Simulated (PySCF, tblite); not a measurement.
Isomers of C6H13FOSi2, one GFN2-xTB conformer each. Single-point energies are computed at PBE0/pcSseg-1 (PySCF, gas phase, no added dispersion term), electronic only.

Question: Rank them by PBE0/pcSseg-1 energy, lowest first (kcal/mol).
A. `[CH2:1]=[CH:2][C@@H:3]1[C@H:4]([F:5])[CH2:6][CH2:7][Si@@H:8]1[O:9][SiH3:10]` with C1–C2–C3–C4 -136°, C7–Si8–O9–Si10 -80°, C2–C3–C4–F5 -47°, C3–C4–C6–C7 52°, C4–C6–C7–Si8 -34°, C6–C7–Si8–O9 127°
B. `[CH2:1]=[CH:2][Si@@H:3]1[C@@H:4]([CH2:5][F:6])[CH2:7][Si@@H:8]1[O:9][CH3:10]` with C1–C2–Si3–C4 -141°, Si3–C4–C5–F6 175°, C7–Si8–O9–C10 81°, C2–Si3–C4–C5 134°, Si3–C4–C7–Si8 -14°, C4–C7–Si8–O9 118°, C2–Si3–Si8–C7 98°
C. `[CH3:1][CH2:2][CH2:3][O:4][C:5]1=[C:6]([CH3:7])[Si@H:8]([F:9])[SiH2:10]1` with C1–C2–C3–O4 179°, C2–C3–O4–C5 158°, C3–O4–C5–C6 173°
D. `[CH3:1][CH2:2][O:3][C@@H:4]([F:5])[Si@@H:6]1[CH2:7][CH:8]=[CH:9][SiH2:10]1` with C1–C2–O3–C4 176°, C2–O3–C4–F5 65°, O3–C4–Si6–C7 176°
E. `[CH3:1][O:2][CH2:3][SiH2:4][C:5]1=[CH:6][CH2:7][SiH2:8][C@@H:9]1[F:10]` with C1–O2–C3–Si4 178°, O2–C3–Si4–C5 -178°, C3–Si4–C5–C6 -8°
F. `[CH2:1]=[CH:2][Si@@H:3]1[C@H:4]([CH2:5][F:6])[CH2:7][Si@@H:8]1[O:9][CH3:10]` with C1–C2–Si3–C4 73°, Si3–C4–C5–F6 63°, C7–Si8–O9–C10 81°, C2–Si3–C4–C5 14°, Si3–C4–C7–Si8 -15°, C4–C7–Si8–O9 121°, C2–Si3–Si8–C7 98°
G. `[CH2:1]=[CH:2][CH2:3][C@@H:4]1[CH2:5][C@H:6]([Si@@H:7]([F:8])[SiH3:9])[O:10]1` with C1–C2–C3–C4 116°, C2–C3–C4–C5 -72°, C5–C6–Si7–F8 126°
H. `[CH3:1][SiH2:2][CH2:3][C@@H:4]1[C:5](=[O:6])[CH2:7][SiH2:8][C@@H:9]1[F:10]` with C1–Si2–C3–C4 113°, Si2–C3–C4–C5 -51°, C3–C4–C5–O6 14°, C4–C5–C7–Si8 24°, C5–C7–Si8–C9 -3°, C7–Si8–C9–F10 99°

Answer: A (0.0), C (21.1), H (34.3), G (48.0), F (49.2), B (49.2), D (52.4), E (68.0).

As drawn, the lowest has an Si–O bond, which the highest lacks. Neighbours under 2.5 kcal/mol apart (C=CC[C@@H]1C[C@H]([Si@@H](F)[SiH3])O1 and C=C[Si@@H]1[C@H](CF)C[Si@@H]1OC; C=C[Si@@H]1[C@H](CF)C[Si@@H]1OC and C=C[Si@@H]1[C@@H](CF)C[Si@@H]1OC) can change places with a better method, another conformer or zero-point energy. C=C[Si@@H]1[C@H](CF)C[Si@@H]1OC and C=C[Si@@H]1[C@@H](CF)C[Si@@H]1OC are stereoisomers, 0.0 kcal/mol apart in the conformers taken. GFN2-xTB itself gives, in the same order: 0.0, 48.8, 64.2, 52.1, 77.9, 78.7, 87.6, 85.5. Both levels put the same isomer lowest; measured from each level's own lowest isomer, the values differ by up to 35.2 kcal/mol (CCO[C@@H](F)[Si@@H]1CC=C[SiH2]1: 87.6 against 52.4).

Q: Which frontier levels, dipoles and rotational constants go with these structures?

A: 
```tsv
SMILES	HOMO (eV, PBE0/pcSseg-1)	LUMO (eV)	dipole (D)	A, B, C (MHz)
C=C[C@@H]1[C@H](F)CC[Si@@H]1O[SiH3]	-6.93	0.08	1.32	1110, 852.5, 662.8
CCCOC1=C(C)[Si@H](F)[SiH2]1	-6.78	-0.21	2.76	2020, 442.0, 381.1
C[SiH2]C[C@@H]1C(=O)C[SiH2][C@@H]1F	-7.49	-0.97	3.51	1909, 580.4, 510.8
C=CC[C@@H]1C[C@H]([Si@@H](F)[SiH3])O1	-7.06	-0.56	2.65	1471, 540.4, 494.1
C=C[Si@@H]1[C@H](CF)C[Si@@H]1OC	-7.24	-0.65	3.08	1439, 626.5, 532.6
C=C[Si@@H]1[C@@H](CF)C[Si@@H]1OC	-7.22	-0.88	2.34	964.5, 710.2, 447.3
CCO[C@@H](F)[Si@@H]1CC=C[SiH2]1	-7.56	-0.31	1.24	1711, 524.8, 430.2
COC[SiH2]C1=CC[SiH2][C@@H]1F	-7.36	-0.32	3.58	2300, 405.6, 354.1
```

Q: What happens when harmonic zero-point energies from GFN2-xTB frequencies are added?

A: 
| SMILES | ZPE (kcal/mol) | electronic (kcal/mol) | with ZPE (kcal/mol) |
| --- | --- | --- | --- |
| C=C[C@@H]1[C@H](F)CC[Si@@H]1O[SiH3] | 107.7 | 0.0 | 0.0 |
| CCCOC1=C(C)[Si@H](F)[SiH2]1 | 108.6 | 21.1 | 22.0 |
| C[SiH2]C[C@@H]1C(=O)C[SiH2][C@@H]1F | 106.8 | 34.3 | 33.4 |
| C=CC[C@@H]1C[C@H]([Si@@H](F)[SiH3])O1 | 106.9 | 48.0 | 47.2 |
| C=C[Si@@H]1[C@H](CF)C[Si@@H]1OC | 108.9 | 49.2 | 50.3 |
| C=C[Si@@H]1[C@@H](CF)C[Si@@H]1OC | 109.0 | 49.2 | 50.5 |
| CCO[C@@H](F)[Si@@H]1CC=C[SiH2]1 | 107.7 | 52.4 | 52.4 |
| COC[SiH2]C1=CC[SiH2][C@@H]1F | 105.9 | 68.0 | 66.1 |

The zero-point energies span 3.1 kcal/mol. The order is unchanged.

Wall time of the runs with 23 atoms in the input: PBE0/pcSseg-1 NMR shielding in PySCF (8 runs), 73 s to 2.1 min each. They ran on one thread of Arm Neoverse N1 or Arm Neoverse V1. The hosts were shared, so the times are rough.
